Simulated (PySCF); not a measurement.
PySCF input (M06-L/def2-TZVPD):

```python
from pyscf import gto, scf, dft

mol = gto.M(
    atom='''
    Ge    1.15501481   -0.40159227   -0.12991688
    O     1.48082589    0.07183168   -1.69342625
    Br   -1.39448804    0.35075140    0.50585001
    ''',
    basis='def2-tzvpd',
    charge=-1,
    spin=0,
    verbose=4,
)

mf = dft.RKS(mol, xc='m06l').density_fit(auxbasis='def2-universal-jkfit')
mf.grids.level = 4
mf.conv_tol = 1e-9
mf.max_cycle = 100
mf.max_memory = 1500
mf.kernel()
if not mf.converged:
    mf = mf.newton()
    mf.kernel(mf.make_rdm1())
mf.analyze()
```

Output:

```
PySCF version 2.14.0

[INPUT] verbose = 4
[INPUT] num. atoms = 3
[INPUT] num. electrons = 76
[INPUT] charge = -1
[INPUT] spin (= nelec alpha-beta = 2S) = 0
[INPUT] symmetry False subgroup None
[INPUT] Mole.unit = angstrom
[INPUT] Symbol           X                Y                Z      unit          X                Y                Z       unit  Magmom
[INPUT]  1 Ge     1.155014810000  -0.401592270000  -0.129916880000 AA    2.182661660717  -0.758899404042  -0.245507322158 Bohr   0.0
[INPUT]  2 O      1.480825890000   0.071831680000  -1.693426250000 AA    2.798355370265   0.135742202267  -3.200111824649 Bohr   0.0
[INPUT]  3 Br    -1.394488040000   0.350751400000   0.505850010000 AA   -2.635200479582   0.662824083808   0.955917979008 Bohr   0.0

nuclear repulsion = 338.981706365581
number of shells = 51
number of NR pGTOs = 273
number of NR cGTOs = 151
basis = def2-tzvpd
ecp = {}

******** <class 'pyscf.df.df_jk.DFRKS'> ********
method = DFRKS
initial guess = minao
damping factor = 0
level_shift factor = 0
DIIS = <class 'pyscf.scf.diis.CDIIS'>
diis_start_cycle = 1
diis_space = 8
diis_damp = 0
SCF conv_tol = 1e-09
SCF conv_tol_grad = None
SCF max_cycles = 100
direct_scf = False
XC library pyscf.dft.libxc version 7.1.2
    S. Lehtola, C. Steigemann, M. J. T. Oliveira, and M. A. L. Marques,  SoftwareX 7, 1–5 (2018)
XC functionals = m06l
    Y. Zhao and D. G. Truhlar,  J. Chem. Phys. 125, 194101 (2006)
    Y. Zhao and D. G. Truhlar,  J. Chem. Phys. 125, 194101 (2006)
    Y. Zhao and D. G. Truhlar,  Theor. Chem. Acc. 120, 215 (2008)
radial grids:
    Treutler-Ahlrichs [JCP 102, 346 (1995); DOI:10.1063/1.469408] (M4) radial grids

becke partition: Becke, JCP 88, 2547 (1988); DOI:10.1063/1.454033
pruning grids: <function nwchem_prune>
grids dens level: 4
symmetrized grids: False
atomic radii adjust function: <function treutler_atomic_radii_adjust>
small_rho_cutoff = 0
Set gradient conv threshold to 3.16228e-05
Initial guess from minao.
tot grids = 88632
init E= -4724.61024737515
  HOMO = -0.257413685666397  LUMO = -0.0966908074564394  gap/eV = 4.37349
cycle= 1 E= -4726.01434376047  delta_E= -1.4  |g|= 1.35  |ddm|= 1.68
  HOMO = 0.123454391103516  LUMO = 0.149511056770828  gap/eV = 0.70904
cycle= 2 E= -4719.78884057177  delta_E= 6.23  |g|= 3.72  |ddm|= 12.5
  HOMO = 0.00443769070374475  LUMO = 0.0809711332663952  gap/eV = 2.08258
cycle= 3 E= -4726.16674377779  delta_E= -6.38  |g|= 0.811  |ddm|= 12.4
  HOMO = -0.019928583404531  LUMO = 0.108559665368057  gap/eV = 3.49634
[...]
cycle= 13 E= -4726.3759102559  delta_E= -7.51e-10  |g|= 1.68e-05  |ddm|= 9.45e-05
  HOMO = -0.0342641721884951  LUMO = 0.085923583078139  gap/eV = 3.27048
Extra cycle  E= -4726.37591025563  delta_E= 2.74e-10  |g|= 3.89e-05  |ddm|= 6.17e-05
converged SCF energy = -4726.37591025563
**** SCF Summaries ****
Total Energy =                       -4726.375910255630515
Nuclear Repulsion Energy =             338.981706365581374
One-electron Energy =                -7274.994089723928482
Two-electron Energy =                 2209.636473102716991
Two-electron Coulomb Energy =         2388.717689113853339
DFT Exchange-Correlation Energy =     -179.081216011136263
HOMO-LUMO gap [eV] =                     3.270475403437668
**** MO energy ****
MO #1   energy= -481.884766335408  occ= 2
MO #2   energy= -397.883628076018  occ= 2
MO #3   energy= -62.1428497921741  occ= 2
MO #4   energy= -55.847455419239   occ= 2
MO #5   energy= -55.8467219457963  occ= 2
MO #6   energy= -55.8464249184706  occ= 2
MO #7   energy= -49.4818490579995  occ= 2
MO #8   energy= -43.9034838101455  occ= 2
MO #9   energy= -43.9030905293023  occ= 2
MO #10  energy= -43.8994528191975  occ= 2
MO #11  energy= -18.7471758131166  occ= 2
MO #12  energy= -8.46677502364518  occ= 2
MO #13  energy= -6.2341017866016   occ= 2
MO #14  energy= -6.23171893663819  occ= 2
MO #15  energy= -6.23072644072635  occ= 2
MO #16  energy= -6.03466476337375  occ= 2
MO #17  energy= -4.16071150166535  occ= 2
MO #18  energy= -4.15931548200943  occ= 2
MO #19  energy= -4.14910019584791  occ= 2
MO #20  energy= -2.30643030436348  occ= 2
MO #21  energy= -2.30604792048647  occ= 2
MO #22  energy= -2.30532660808831  occ= 2
MO #23  energy= -2.30355347427903  occ= 2
MO #24  energy= -2.30348627577187  occ= 2
MO #25  energy= -0.950530920069462 occ= 2
MO #26  energy= -0.949383875008952 occ= 2
MO #27  energy= -0.94884678919339  occ= 2
MO #28  energy= -0.942265410227471 occ= 2
MO #29  energy= -0.940897749876744 occ= 2
MO #30  energy= -0.68402430439091  occ= 2
MO #31  energy= -0.495860162742389 occ= 2
MO #32  energy= -0.23370014859767  occ= 2
MO #33  energy= -0.109907325140562 occ= 2
MO #34  energy= -0.0883640646012095 occ= 2
MO #35  energy= -0.0855849194015989 occ= 2
MO #36  energy= -0.0643127847919354 occ= 2
MO #37  energy= -0.0589450618769693 occ= 2
MO #38  energy= -0.0342641721884951 occ= 2
MO #39  energy= 0.085923583078139  occ= 0
MO #40  energy= 0.126784281325562  occ= 0
MO #41  energy= 0.143824298181515  occ= 0
MO #42  energy= 0.155565141846452  occ= 0
MO #43  energy= 0.163784968800662  occ= 0
MO #44  energy= 0.173358928758857  occ= 0
MO #45  energy= 0.196025147888394  occ= 0
MO #46  energy= 0.220822735901551  occ= 0
MO #47  energy= 0.228849561224546  occ= 0
MO #48  energy= 0.231143311840524  occ= 0
MO #49  energy= 0.254221762238558  occ= 0
MO #50  energy= 0.272359331997917  occ= 0
MO #51  energy= 0.28126974801138   occ= 0
MO #52  energy= 0.284582810222939  occ= 0
MO #53  energy= 0.304875953484406  occ= 0
MO #54  energy= 0.317500899960866  occ= 0
MO #55  energy= 0.32407278077821   occ= 0
MO #56  energy= 0.347373709227818  occ= 0
MO #57  energy= 0.352074825329722  occ= 0
MO #58  energy= 0.354499368237594  occ= 0
MO #59  energy= 0.366383783232633  occ= 0
MO #60  energy= 0.405330870609388  occ= 0
MO #61  energy= 0.469862500689919  occ= 0
MO #62  energy= 0.475179659189341  occ= 0
MO #63  energy= 0.496513192041174  occ= 0
MO #64  energy= 0.517127215507381  occ= 0
MO #65  energy= 0.526587075653139  occ= 0
MO #66  energy= 0.527654670385437  occ= 0
MO #67  energy= 0.548577960680371  occ= 0
MO #68  energy= 0.574949657094811  occ= 0
MO #69  energy= 0.57956332618764   occ= 0
MO #70  energy= 0.602290045590391  occ= 0
MO #71  energy= 0.607609741378164  occ= 0
MO #72  energy= 0.63909649358821   occ= 0
MO #73  energy= 0.662429371504359  occ= 0
MO #74  energy= 0.662833587319544  occ= 0
MO #75  energy= 0.67524498240075   occ= 0
MO #76  energy= 0.682023994895157  occ= 0
MO #77  energy= 0.704527360896569  occ= 0
MO #78  energy= 0.705676408980234  occ= 0
MO #79  energy= 0.728195614814032  occ= 0
MO #80  energy= 0.745904438910236  occ= 0
MO #81  energy= 0.764975273578649  occ= 0
MO #82  energy= 0.842024666859551  occ= 0
MO #83  energy= 0.904750641453788  occ= 0
MO #84  energy= 0.957126069998103  occ= 0
MO #85  energy= 0.970960981483812  occ= 0
MO #86  energy= 1.10259471863701   occ= 0
MO #87  energy= 1.18989757000087   occ= 0
MO #88  energy= 1.20377830787289   occ= 0
MO #89  energy= 1.20609509234566   occ= 0
MO #90  energy= 1.22621465693925   occ= 0
MO #91  energy= 1.23406995929446   occ= 0
MO #92  energy= 1.28720049499868   occ= 0
MO #93  energy= 1.31233579109074   occ= 0
MO #94  energy= 1.31304656327894   occ= 0
MO #95  energy= 1.33357693180444   occ= 0
MO #96  energy= 1.46393861619527   occ= 0
MO #97  energy= 1.47621938406963   occ= 0
MO #98  energy= 1.51266199419006   occ= 0
MO #99  energy= 1.67912085463046   occ= 0
MO #100 energy= 1.72470322674993   occ= 0
MO #101 energy= 1.72579224582331   occ= 0
MO #102 energy= 1.74256453216868   occ= 0
MO #103 energy= 1.74939868661025   occ= 0
MO #104 energy= 1.75975017341125   occ= 0
MO #105 energy= 1.76039370993017   occ= 0
MO #106 energy= 1.76663538455486   occ= 0
MO #107 energy= 1.77121809391994   occ= 0
[...]
```
